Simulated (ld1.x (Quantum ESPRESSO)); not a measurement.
# Np, TM semilocal: configuration errors across variants

* Element: Np
* Generator: ld1.x (Quantum ESPRESSO) 7.5
* Type: norm-conserving Troullier–Martins (semilocal form)
* Functional: PBEsol
* Relativity: scalar-relativistic
* Frozen core: [Xe] 4f14 5d10 6s2
* Valence charge: 13
* Reference configuration: 5f4 6p6 6d1 7s2 7p0
* Partial waves: 7s (bound): rc 2.85 bohr; 6p (bound): rc 1.95 bohr; 5f (bound): rc 1.45 bohr; 6d (bound): rc 4.20 bohr
* Local potential: the d channel
* Core correction: none

All-electron excitation energies from the reference (eV): (1) 5f4 6p6 6d1 7s1 7p0 6.855; (2) 5f4 6p6 6d1 7s0 7p0 19.092; (3) 5f4 6p6 6d0 7s0 7p0 37.408; (4) 5f3 6p6 6d1 7s2 7p0 9.626; (5) 5f4 6p6 6d0 7s2 7p0 5.414; (6) 5f3 6p6 6d2 7s2 7p0 3.239.

A semilocal file is local in each channel, so a ghost entry of none says nothing of the separable form that plane-wave codes build from it.

Tests that are not counted but printed errors over 1 eV. “base”: 5f4 6p6 6d0 7s2 7p1 (pseudo-atom not self-consistent, printed error -841 eV). “all radii scaled by about 0.82 (s 2.34, p 1.60, d 3.46, f 1.20 bohr)”: 5f4 6p6 6d0 7s2 7p0 (pseudo-atom not self-consistent, printed error -899 eV); 5f3 6p6 6d2 7s2 7p0 (pseudo-atom not self-consistent, printed error -802 eV); 2 more. “all radii scaled by about 0.90 (s 2.56, p 1.74, d 3.76, f 1.30 bohr)”: 5f4 6p6 6d0 7s2 7p1 (an occupied level unbound or not found, printed error -20.7 eV). “all radii scaled by about 1.26 (s 3.60, p 2.46, d 5.30, f 1.82 bohr)”: 5f4 6p6 6d0 7s2 7p1 (an occupied level unbound or not found, printed error -29.9 eV). “all radii scaled by about 1.38 (s 3.92, p 2.68, d 5.80, f 2.00 bohr)”: 5f4 6p6 6d0 7s2 7p1 (an occupied level unbound or not found, printed error -28.8 eV).

A true bound ghost makes a file unfit for plane-wave use even where its test errors are small: the radial tests pick states by their node count and pass the ghost by. Where a test does run into it, the solver fails or the error is huge.

Errors AE − PS in meV (a dash: test not solved or not reliable):

| change | (1) | (2) | (3) | (4) | (5) | (6) | bound ghosts |
| --- | --- | --- | --- | --- | --- | --- | --- |
| base | -5.4 | -27 | +13 | +33 | +17 | -37 | none |
| all radii scaled by about 0.82 (s 2.34, p 1.60, d 3.46, f 1.20 bohr) | +15 | +9.9 | +32 | – | – | – | s |
| all radii scaled by about 0.90 (s 2.56, p 1.74, d 3.76, f 1.30 bohr) | -0.5 | -14 | +0.5 | +400 | +22 | +111 | none |
| all radii scaled by about 1.26 (s 3.60, p 2.46, d 5.30, f 1.82 bohr) | -15 | -78 | +151 | -36 | +58 | -119 | none |
| all radii scaled by about 1.38 (s 3.92, p 2.68, d 5.80, f 2.00 bohr) | -23 | -123 | +269 | +8.4 | +104 | -145 | none |

Question: Give the same row for: all radii scaled by about 1.19 (s 3.38, p 2.32, d 5.00, f 1.72 bohr).

Answer: -12, -63, +108, -51, +41, -106; bound ghosts: none. Not counted: 5f4 6p6 6d0 7s2 7p1 (pseudo-atom not self-consistent, printed error -28.5 eV).

Cost: 6 timed runs behind this took 5.5 to 7.6 s of wall time each (median 6 s), on one thread (processor not recorded).
